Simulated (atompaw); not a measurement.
**silver (Ag): PAW (atompaw) pseudisation with PBE, non-relativistic reference atom.**

atompaw 4.2.0.5 input, output lines left out:

```
Ag 47
GGA-PBE loggrid 1500 logderivrange -4 5 226
5 5 4 0 0 0
5 0 0
5 1 0
4 2 9.5
0 0 0
c
c
c
c
v
c
c
c
v
c
v
2
2.75 2.30 1.90 2.00
y
-0.65
n
y
-0.05
n
y
2.75
n
custom rrkj vanderbiltortho besselshape
3 0.5 troulliermartins
2.75
2.75
2.75
2.75
2.75
2.75
```

All-electron outer shells of the reference configuration (PBE, non-relativistic, ld1.x):

```csv
shell,level (eV),outermost node (bohr),outermost maximum (bohr)
4p,-71.61,0.45,0.89
4d,-22.35,0.43,1.03
5s,-15.04,1.14,2.37
5p,-9.92,1.25,2.89
```

Question: Is a potential produced?

Answer: No. atompaw 4.2.0.5 stopped with "atompaw: The overlap operator has at least one negative eigenvalue!": the overlap operator built from these waves and projectors is not positive definite.

Time and hardware: the atompaw run behind this lasted 0.18 s of wall time on one thread (processor not recorded).
